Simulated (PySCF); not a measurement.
From one molecule to another.

First species: C₃H₅GeN₃O.
InChI=1S/C3H5GeN3O/c4-7-1-3(2-8)5-6-7/h1-2H,4H3

Second species: TiF4(dth), C4H10F4S2Ti (singlet state).
Z-matrix (Å and degrees, PBE0-D3(BJ)/def2-SVP geometry), rows numbered from 1:
```
Ti
F   1  1.7913
F   1  1.7894  2  145.62
S   1  2.7615  2   74.60  3    41.05
C   4  1.8000  1  105.14  2  -173.20
C   4  1.8103  1  100.21  2   -67.88
C   6  1.5177  4  115.82  1   -44.89
S   7  1.8106  6  115.83  4    65.40
C   8  1.8004  1  104.40  2   -18.07
H   5  1.0992  4  110.60  1   158.74
H   5  1.0985  4  105.83  1   -83.21
H   5  1.0977  4  110.65  1    33.77
H   6  1.1024  4  107.85  1  -168.48
H   6  1.1003  4  104.38  1    78.01
H   7  1.1004  6  111.38  4   -53.75
H   7  1.1024  6  109.94  4  -172.06
H   9  1.0976  8  110.67  1    35.27
H   9  1.0985  8  105.72  1   -81.64
H   9  1.0991  8  110.59  1   160.34
F   1  1.7389  2   99.96  3  -126.39
F   1  1.7383  2  100.63  3   126.00
```

Levels: CAM-B3LYP/def2-SVPD for HOMO energy, LUMO energy, HOMO–LUMO gap and static isotropic polarisability; TDDFT CAM-B3LYP/def2-SVPD for lowest singlet excitation; TDA CAM-B3LYP/def2-SVPD for lowest triplet excitation (Tamm–Dancoff). Geometries: PBE0-D3(BJ)/def2-SVP. Each species is one conformer at its optimised geometry, gas phase, non-relativistic unless stated; the electronic structure was computed with PySCF and density fitting.

Dipoles, sizes and rotational constants follow the conformer. The torsions of the flexible species, by atom-mapped SMILES:
- `[O:1]=[CH:2][c:3]1[cH:4][n:5]([GeH3:6])[n:7][n:8]1`: O1–C2–C3–C4 0°

Values for the first species:

```
HOMO energy                              : -9.16 eV
LUMO energy                              : -0.58 eV
HOMO–LUMO gap                            : 8.58 eV
Lowest singlet excitation                : 4.00 eV
Lowest triplet excitation (Tamm–Dancoff) : 3.45 eV
Static isotropic polarisability          : 88.5 au
```

(1) Estimate the same properties for the second species, and the change in each.

## Answers

(1) 
```
                                property     first    second  second less first
                             HOMO energy  -9.16 eV  -9.03 eV           +0.13 eV
                             LUMO energy  -0.58 eV  -1.14 eV           -0.56 eV
                           HOMO–LUMO gap   8.58 eV   7.89 eV           -0.69 eV
               lowest singlet excitation   4.00 eV   4.56 eV           +0.56 eV
lowest triplet excitation (Tamm–Dancoff)   3.45 eV   4.37 eV           +0.92 eV
         static isotropic polarisability   88.5 au  122.6 au           +34.1 au
```

On the first: The polarisability is 13.11 Å³ as a volume (1 au = 0.148185 Å³), or 1.05 au for each of the 84 electrons. No computed singlet falls in the visible range (750 to 380 nm, 1.65 to 3.26 eV); S1 lies 0.74 eV above its blue end. Relativistic effects, spin–orbit coupling among them, are left out although an element past zinc is present.

On the second: S1 lies 3.33 eV below the HOMO–LUMO gap. The polarisability is 18.17 Å³ as a volume (1 au = 0.148185 Å³), or 0.99 au for each of the 124 electrons.

Cost: of two timed runs behind this (TDDFT CAM-B3LYP/def2-SVPD; inputs of 13 to 21 atoms), the shorter took 2.6 min of wall time and the longer 7.6 min, on 1 to 2 threads of AMD EPYC 7B13 or Arm Neoverse V1. The hosts were shared with other jobs, which can slow a run.
